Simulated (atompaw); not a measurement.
# Building the PAW (atompaw) potential for P (PBE, scalar-relativistic).

atompaw 4.2.0.5 was run on this input:

```
P 15
GGA-PBE scalarrelativistic loggrid 1500 logderivrange -15 5 501
3 3 0 0 0 0
3 0 1.5
3 1 3.5
0 0 0
c
v
v
v
v
1
0.90 0.85 0.60 0.50
n
n
custom polynom gramschmidtortho sinc
2 1 troulliermartins
0.65
0.90
0.55
0.90
PWSCFOUT
UPFDX 0.0125d0 UPFXMIN -7.d0 UPFZMESH 15.d0
END
```

Command:

```bash
atompaw < P.input > P.log
```

The program printed (summary file):

```
Completed calculations for P (AE)

 Exchange-correlation type: GGA, Perdew-Burke-Ernzerhof

 Radial integration grid is logarithmic
 r0 =   5.3031253E-04 h =   7.9546880E-03   n =      1500 rmax =   8.0000000E+01

 Scalar relativistic calculation

 AEatom converged in  29 iterations
   nz     =  15.00
   delta  =       1.722702761661E-17

 All Electron Orbital energies:
  n  l      occupancy      energy
  1  0      2.0000000E+00 -1.5324282E+02
  2  0      2.0000000E+00 -1.2845449E+01
  3  0      1.5000000E+00 -1.0532661E+00
  2  1      6.0000000E+00 -9.2070028E+00
  3  1      3.5000000E+00 -4.2594973E-01

 Total energy
   Total                    :     -683.49199518546095

 ---
 Completed calculations for P (SC)

 Exchange-correlation type: GGA, Perdew-Burke-Ernzerhof

 Radial integration grid is logarithmic
 r0 =   5.3031253E-04 h =   7.9546880E-03   n =      1500 rmax =   8.0000000E+01

 Scalar relativistic calculation

 SCatom converged in   1 iterations
   nz     =  15.00
   delta  =       8.254021345835E-18

 Valence Electron Orbital energies:
  n  l      occupancy      energy
   2  0      2.0000000E+00 -1.2845449E+01
   3  0      1.5000000E+00 -1.0532661E+00
   2  1      6.0000000E+00 -9.2070028E+00
   3  1      3.5000000E+00 -4.2594973E-01

 Total energy
   Total                    :     -683.49199518380601
   Valence                  :     -268.98157459993075

 PAW parameters:
       lmax =            1
         rc =   0.90032486873919482
        irc =          936
   rc_shape =   0.85153373538791477
    rc_vloc =   0.59990530791284369
    rc_core =   0.49951444124936389
   Vloc: Norm-conserving Troullier-Martins with l= 2;e=   1.0000E+00
   Projector type: polynomial pseudization + Gram-Schmidt ortho.
   Sinc^2 compensation charge shape zeroed at   8.5153E-01

 Number of basis functions     4
 No.   n  nodes  l      Energy         Cp coeff         Occ
  1    2    1    0   -0.1284545E+02  0.1000000E+01  0.2000000E+01
  2    3    2    0   -0.1053266E+01  0.1072743E+00  0.1500000E+01
  3    2    0    1   -0.9207003E+01  0.1000000E+01  0.6000000E+01
  4    3    1    1   -0.4259497E+00 -0.2019830E+01  0.3500000E+01

 Eigenvalues of overlap operator (in the basis of projectors):
    1        6.35311092E-01
    2        7.81272183E-01
    3        3.23915239E+01
    4        5.50458274E+04

 Orbital leakage outside PAW augmentation regions
   orb  is_core?  %out_of_sphere
   1 0    T           0.00
   2 0    F           6.19
   3 0    F          94.69
   2 1    F           6.41
   3 1    F          96.52

 Summary of PAW energies
   Total valence energy     :   -268.98173812087333
   Smooth energy            :     91.66908090146156
   One center               :   -360.65081902233487
   Smooth kinetic           :    140.39214754438819
   Vloc energy              :    -74.93773295632532
   Smooth exch-corr         :    -22.70012301759240
   One-center xc            :    -23.23406876357204
```

The run took about 1.4 s on one core of a shared server CPU.
